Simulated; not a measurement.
**Two structures, one formula**

Two isomers of C₂H₃AlS, closed shell, relaxed at PBE0-D4/def2-TZVP (vibrations not checked).

A:

```
7
angstrom
Al -0.5035 1.1939 0.0152
C 0.6038 -0.3362 0.4112
C 0.3558 -1.4331 -0.2417
S -0.0063 -2.7005 -1.0641
H -1.6408 1.0359 -1.0702
H -0.2121 2.5350 0.8036
H 1.4030 -0.2950 1.1459
```

B:

C1  (-1.647, -1.198, -0.503)
C2  (-0.786, -0.542, 0.038)
Al3  (0.568, 0.490, 0.883)
S4  (2.087, 1.409, -0.375)
H5  (-2.407, -1.778, -0.978)
H6  (0.636, 0.706, 2.438)
H7  (1.549, 0.913, -1.503)
(Å)

Program: an electronic-structure code. Basis: def2-TZVPP. Cores are frozen in the correlated methods. B3LYP uses VWN-RPA correlation.

Task: Which structure is lower at CCSD(T), and by how much? (To be estimated.)

Result: Computed: B, by 1.031 eV (electronic energy, against the other). By their contacts, A is C₂H₃AlS ([AlH2][CH][C][S]) and B is C₂H₃AlS ([CH][C][AlH][SH]).

All methods give the same order:

| method | E(B) − E(A) (eV) |
| --- | --- |
| PBE-D4 | -0.593 |
| r2SCAN-D4 | -0.700 |
| PBE0-D4 | -0.760 |
| B3LYP-D4 | -0.774 |
| wB97M-V | -0.971 |
| HF | -1.251 |
| MP2 | -1.003 |
| CCSD | -1.129 |
| CCSD(T) | -1.031 |

T1 diagnostic: at most 0.018.

Labels in which every atom is bracketed show which atoms are joined, not bond orders.

Run times: 12 timed runs behind this (inputs of 7 atoms) took 1.9 to 36 s of wall time each (median 3.4 s), on 2 threads of Arm Neoverse V1 or Arm Neoverse V2. Of these: PBE-D4/def2-TZVPP (2 runs), 1.9 to 2 s each; CCSD(T)/def2-TZVPP (2 runs), 36 s each. The times give a sense of scale, and aren't a controlled comparison. The hosts were shared, and the program was a development build.
